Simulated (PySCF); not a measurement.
## H$_{2}$AlClSi, SMILES `[Si]([AlH2])Cl` (charge 0, multiplicity 3)

Computed with PBE0-D3(BJ)/def2-TZVP in PySCF 2.14.0.

- highest occupied spin orbital = -5.91 eV
- dipole moment = 0.90 D
- total energy = -27019.05 eV
- cost = very roughly 70 core-seconds

Bond lengths (Å): Al1–Si2 2.408, Al1–H4 1.583, Al1–H5 1.581, Si2–Cl3 2.064. Bond angles (°): Si2–Al1–H4 118.9, Si2–Al1–H5 114.5, H4–Al1–H5 126.6, Al1–Si2–Cl3 117.4.
Charge 0, spin multiplicity 3.
